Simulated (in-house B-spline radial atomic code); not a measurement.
Spin-orbit splittings of orbital energies (j = l + 1/2 less j = l - 1/2) and ratios of mean radii (lower j over upper j) along the 19-electron series, configuration [Ar] 3d1. Computed with a radial B-spline atomic code at the basis-set limit: Dirac-Hartree-Fock, average of the configuration, finite nuclei.

| ion | Z | splitting of 3p (eV) | radius ratio of 3p | splitting of 2p (eV) | radius ratio of 2p | splitting of 3d (eV) | radius ratio of 3d |
| --- | --- | --- | --- | --- | --- | --- | --- |
| Md82+ | 101 | 1665.12 | 0.8667 | 6253.76 | 0.77458 | 332.32 | 0.95678 |
| No83+ | 102 | 1755.62 | 0.86315 | 6585.76 | 0.76887 | 347.59 | 0.95584 |
| Lr84+ | 103 | 1850.66 | 0.85951 | 6934.26 | 0.76304 | 363.39 | 0.95488 |
| Rf85+ | 104 | 1950.57 | 0.85577 | 7300.45 | 0.75707 | 379.74 | 0.95392 |
| Db86+ | 105 | 2055.57 | 0.85194 | 7685.17 | 0.75097 | 396.65 | 0.95294 |
| Sg87+ | 106 | 2165.94 | 0.84801 | 8089.46 | 0.74473 | 414.13 | 0.95196 |

Q: With what power of Z does the column «splitting of 3d (eV)» change over this range?

A: A fit of the logarithm of its size against log Z from Z = 101 to 106 has slope 4.55. An unscreened hydrogenic electron would give 4 at low Z; screening makes the apparent power larger near the neutral end, and relativity raises it again at high Z.

Time and hardware: 6 timed runs behind this took 0.43 to 0.56 s of wall time each (median 0.48 s), on one thread (processor not recorded).
